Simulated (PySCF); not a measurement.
Species: Mo(C5H4Me)2I2, C12H14I2Mo (singlet state).
Bonds: Mo1–C2, Mo1–C4, Mo1–C5, Mo1–C6, Mo1–C7, Mo1–C15, Mo1–C17, Mo1–C18, Mo1–C19, Mo1–C20, Mo1–I28, Mo1–I29, C2–C3, C2–C4, C2–C7, C4–C5, C5–C6, C6–C7, C15–C16, C15–C17, C15–C20, C17–C18, C18–C19, C19–C20. Hydrogens: H8, H9, H10 on C3; H11 on C4; H12 on C5; H13 on C6; H14 on C7; H21, H22, H23 on C16; H24 on C17; H25 on C18; H26 on C19; H27 on C20.

Computed, not measured: PySCF, PBE0-D3(BJ)/def2-SVP geometry optimisation, gas phase, def2 core potentials past Kr.

Problem. Give the optimised bond lengths and angles.

Solution. 
```csv
bond,length (Å)
"Mo1–C2, Mo1–C15",2.358
"Mo1–C4, Mo1–C17",2.265
"Mo1–C5, Mo1–C18",2.246
"Mo1–C6, Mo1–C19",2.325
"Mo1–C7, Mo1–C20",2.397
"Mo1–I28, Mo1–I29",2.825
"C2–C3, C15–C16",1.489
"C2–C4, C15–C17",1.437
"C2–C7, C15–C20",1.424
C3–H8 and 5 like bonds,1.099
"C4–C5, C17–C18",1.421
C4–H11 and 3 like bonds,1.087
"C5–C6, C18–C19",1.434
C5–H12 and 3 like bonds,1.088
"C6–C7, C19–C20",1.403
```

Bonds in one row agree within 0.01 Å and their mean is given. A selection of angles:
```csv
angle,degrees
C2–Mo1–C4,36.2
C2–Mo1–C5,59.9
C2–Mo1–C15,164.7
C2–Mo1–C17,152.9
C2–Mo1–C18,135.3
C2–Mo1–C19,132.5
C2–Mo1–C20,146.9
C2–Mo1–I28,81.0
C2–Mo1–I29,87.7
C4–Mo1–C5,36.7
C4–Mo1–C6,60.8
C4–Mo1–C7,59.2
C4–Mo1–C17,143.0
C4–Mo1–C18,107.6
C4–Mo1–C19,96.4
C4–Mo1–C20,118.7
C4–Mo1–I28,85.2
C4–Mo1–I29,123.8
C5–Mo1–C6,36.5
C5–Mo1–C7,58.8
C5–Mo1–C18,76.0
C5–Mo1–C19,82.0
C5–Mo1–C20,115.7
C5–Mo1–I28,120.5
C5–Mo1–I29,131.9
C6–Mo1–C7,34.5
C6–Mo1–C15,132.1
C6–Mo1–C19,106.4
C6–Mo1–C20,139.3
C6–Mo1–I28,139.8
C6–Mo1–I29,97.5
C7–Mo1–C15,146.4
C7–Mo1–C17,118.2
C7–Mo1–C20,173.7
C7–Mo1–I28,110.8
C7–Mo1–I29,74.2
C18–Mo1–C19,36.5
I28–Mo1–I29,83.6
Mo1–C2–C3,129.4
Mo1–C2–C4,68.4
Mo1–C2–C7,74.1
C3–C2–C4,128.1
C3–C2–C7,124.0
C4–C2–C7,107.4
```

Dihedral angles: C4–Mo1–C2–C3 -122° (anticlinal); C2–Mo1–C5–C4 38° (synclinal); C2–Mo1–C6–C5 80° (synclinal); C2–Mo1–C15–C16 13° (synperiplanar); C2–Mo1–C17–C15 -156° (antiperiplanar); C2–Mo1–C18–C17 -140° (anticlinal); C2–Mo1–C19–C18 -113° (anticlinal); C2–Mo1–C20–C15 153° (antiperiplanar). The mirror-image conformer, all signs reversed, is as good.

The 10 C–Mo bonds span 2.245 Å (Mo1–C18) to 2.398 Å (Mo1–C20), a spread of 0.153 Å. Mo1 (molybdenum bonded to 10 C and 2 I) has angles from 34.5° to 173.7°. Of the pairs four or more bonds apart, H23···I29 is among the closest relative to their van der Waals radii: 3.02 Å, 95 % of the sum of Bondi's values. The C–C distances run from 1.403 Å (C6–C7) to 1.489 Å (C2–C3), a spread of 0.086 Å.

Point group: C2 (tolerance 0.08 Å). No frequency check.

The PBE0-D3(BJ)/def2-SVP geometry optimisation behind this (29 atoms in its input) took 18 min of wall time on 2 threads of AMD EPYC 9R45, with a peak memory of 3.6 GiB. The host was shared with other jobs, which can slow a run.
